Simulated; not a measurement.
Species: Lu4+. Configuration: [Xe] 4f12.75 6s0.25 (fractional occupations, a model configuration). Method: Dirac Kohn-Sham, PBE, spin-unpolarised, spherical densities, finite nucleus; open shells are shared between the two j in proportion to 2j + 1; Fermi nuclear charge, rms radius 5.37 fm; computed with a radial shooting solver on a logarithmic mesh with Libxc functionals.

Unscreened Slater integrals over Kohn-Sham orbitals (eV). Large and small components are both included. Empty in this configuration: 5d3/2.

F0(6s1/2,6s1/2): 9.3266
F0(6s1/2,4f7/2): 12.143
G3(6s1/2,4f7/2): 0.52670
F0(6s1/2,4f5/2): 12.156
G3(6s1/2,4f5/2): 0.51707
F0(6s1/2,5p3/2): 11.271
G1(6s1/2,5p3/2): 1.1484
F0(6s1/2,5d3/2): 10.659
G2(6s1/2,5d3/2): 2.7851
F0(4f7/2,4f7/2): 37.028
F2(4f7/2,4f7/2): 17.637
F4(4f7/2,4f7/2): 11.072
F6(4f7/2,4f7/2): 7.9671
F0(4f7/2,4f5/2): 37.304
F2(4f7/2,4f5/2): 17.776
F4(4f7/2,4f5/2): 11.161
G2(4f7/2,4f5/2): 17.718
G4(4f7/2,4f5/2): 11.127
G6(4f7/2,4f5/2): 8.0075
F0(4f7/2,5p3/2): 22.140
F2(4f7/2,5p3/2): 7.2411
G2(4f7/2,5p3/2): 3.4112
G4(4f7/2,5p3/2): 2.7050
F0(4f7/2,5d3/2): 17.458
F2(4f7/2,5d3/2): 4.4427
G3(4f7/2,5d3/2): 1.6472
G5(4f7/2,5d3/2): 1.2672
F0(4f5/2,4f5/2): 37.585
F2(4f5/2,4f5/2): 17.921
F4(4f5/2,4f5/2): 11.255
F0(4f5/2,5p3/2): 22.198
F2(4f5/2,5p3/2): 7.1686
G2(4f5/2,5p3/2): 3.3112
G4(4f5/2,5p3/2): 2.6376
F0(4f5/2,5d3/2): 17.488
F2(4f5/2,5d3/2): 4.3811
G1(4f5/2,5d3/2): 1.8946
G3(4f5/2,5d3/2): 1.5981
F0(5p3/2,5p3/2): 18.247
F2(5p3/2,5p3/2): 9.8850
F0(5p3/2,5d3/2): 15.487
F2(5p3/2,5d3/2): 7.8130
G1(5p3/2,5d3/2): 9.4840
G3(5p3/2,5d3/2): 5.8817
F0(5d3/2,5d3/2): 13.773
F2(5d3/2,5d3/2): 7.2934

Run time: the run behind this needed 0.22 s on one thread (processor not recorded).
